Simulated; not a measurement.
Values are calculated unless marked as measured or tabulated.
Problem. The mean radii <r> (bohr) of the occupied orbitals of an atom or ion are listed with their occupations. Level of theory: scalar-relativistic Kohn-Sham, PBEsol, spin-polarised, spherical densities, point nucleus (a radial shooting solver on a logarithmic mesh with Libxc functionals).

| orbital | occ. | <r> |
|---|---|---|
| 1s up | 1 | 0.01278 |
| 1s down | 1 | 0.01278 |
| 2s up | 1 | 0.05364 |
| 2s down | 1 | 0.05364 |
| 2p up | 3 | 0.05065 |
| 2p down | 3 | 0.05065 |
| 3s up | 1 | 0.1386 |
| 3s down | 1 | 0.1385 |
| 3p up | 3 | 0.1439 |
| 3p down | 3 | 0.1439 |
| 3d up | 5 | 0.1312 |
| 3d down | 5 | 0.1312 |
| 4s up | 1 | 0.2987 |
| 4s down | 1 | 0.2987 |
| 4p up | 3 | 0.3239 |
| 4p down | 3 | 0.3238 |
| 4d up | 5 | 0.3352 |
| 4d down | 5 | 0.3351 |
| 4f up | 7 | 0.3276 |
| 4f down | 7 | 0.3275 |
| 5s up | 1 | 0.6136 |
| 5s down | 1 | 0.6121 |
| 5p up | 3 | 0.6939 |
| 5p down | 3 | 0.6916 |
| 5d up | 5 | 0.8077 |
| 5d down | 5 | 0.8042 |
| 6s up | 1 | 1.338 |
| 6p up | 3 | 1.647 |
| 6p down | 3 | 1.681 |
| 5f up | 7 | 1.206 |
| 5f down | 1 | 1.239 |
| 7p up | 1 | 4.118 |

Name the element and its charge. Open shells, if any, are filled with parallel spins first.

Solution. Z = 96, curium, charge +2: Cm2+ in [Xe] 4f14 5d10 5f8 6s1 6p6 7p1. The 1s radius gives Z: for a bare nucleus <r> = (2 gamma + 1)/(2Z) with gamma = sqrt(1 - (Z/c)^2), 0.01264 bohr for Z = 96, and screening makes it slightly larger (0.01278 here). The occupations add up to 94, and the charge is Z minus that.

Timing: the run behind this took 0.51 s of wall time on one thread (processor not recorded).
